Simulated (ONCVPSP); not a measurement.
**Plane-wave convergence, ONCV potential for aluminium (Al)**

```json
{
 "Element": "aluminium",
 "Generator": "ONCVPSP 4.0.1",
 "Type": "optimised norm-conserving Vanderbilt (ONCV)",
 "Functional": "PBEsol",
 "Relativity": "scalar-relativistic",
 "Frozen core": "[He]",
 "Valence charge": "11",
 "Reference configuration": "2s2 2p6 (charge +3)",
 "Partial waves": "2s: rc 0.55 bohr, ncon 4, nbas 8, qcut 9.1 1/bohr, 2 projectors, debl 1.8 Ha; 2p: rc 1.10 bohr, ncon 3, nbas 6, qcut 9.6 1/bohr, 1 projector",
 "Local potential": "polynomial inside 0.55 bohr (lpopt 5, dvloc0 6 Ha)",
 "Core correction": "Teter function, parameters optimised by the program"
}
```

In the s channel the program set the typed energies aside and used -5.228, 0.250 Ha.

Problem. For each optimised wave give the share of its norm inside rc, the residual kinetic energy above qcut (Ha) and the cutoffs (Ha) for errors of 10, 1, 0.1 and 0.01 mHa per electron.

Solution.

```json
{"wave": "2s", "norm inside rc": "0.448", "residual KE": "6.9e-02", "10 mHa": "268.0", "1 mHa": "548.7", "0.1 mHa": "636.4", "0.01 mHa": "1006.8"}
{"wave": "s projector 2", "norm inside rc": "0.010", "residual KE": "2.9e-03", "10 mHa": "12.9", "1 mHa": "60.2", "0.1 mHa": "289.0", "0.01 mHa": "745.5"}
{"wave": "2p", "norm inside rc": "0.932", "residual KE": "1.3e-03", "10 mHa": "39.0", "1 mHa": "49.4", "0.1 mHa": "136.1", "0.01 mHa": "not reached"}
```

The occupied waves need 549 Ha and 636 Ha for 1 and 0.1 mHa. Rows with under 1 % of the norm inside rc give no meaningful cutoff. 1 of 4 tests not solved or not reliable.

Time and hardware: the ONCVPSP run behind this needed 4.2 s of wall time on one thread (processor not recorded).
